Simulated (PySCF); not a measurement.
## Orbital picture of ThS

RHF at R = 2.368 Å; basis Th ANO-RCC-VDZP, S ANO-RCC-VDZP; spin-free X2C with a Gaussian nucleus; PySCF 2.14. State: singlet, about 0.2 electrons in the 5f shell (Mulliken). Only the outer orbitals are listed, counted within each symmetry.

```tsv
orbital	occ.	ε (eV)	on Th (%)	main shells (%)
18σ	2	-31.72	87	87 Th p, 9 S s
10π	2	-30.57	100	100 Th p
10π	2	-30.57	100	100 Th p
19σ	2	-22.18	20	80 S s, 11 Th p
20σ	2	-10.06	26	70 S p, 19 Th d
11π	2	-9.56	25	75 S p, 18 Th d
11π	2	-9.56	25	75 S p, 18 Th d
21σ	2	-6.19	100	81 Th s, 14 Th d
12π	0	0.63	99	69 Th p, 29 Th d
12π	0	0.63	99	69 Th p, 29 Th d
5δ	0	0.85	100	99 Th d
```

Q: Which are the highest filled and the lowest empty level, where do they sit, and how wide is the gap?

A: Highest filled 21σ at -6.19 eV (in %: 81 Th s, 14 Th d); lowest empty 12π at 0.63 eV (in %: 69 Th p, 29 Th d); the gap at RHF is 6.82 eV. An empty level above zero is unbound, and its energy depends on the basis.

The bond order (Mayer) is 2.40, the ⟨S²⟩ is 0.000 and the charge on Th (Mulliken, basis-dependent) is 0.39. The charge on Th (Löwdin, basis-dependent) is -0.12, the dipole moment (positive dipole means Th(−)S(+)) is -5.37 D and the polarisability along the bond is 147.5 bohr³. The polarisability across the bond is 149.0 bohr³.

Spin–orbit coupling is left out, which matters for elements this heavy, above all for dissociation energies.
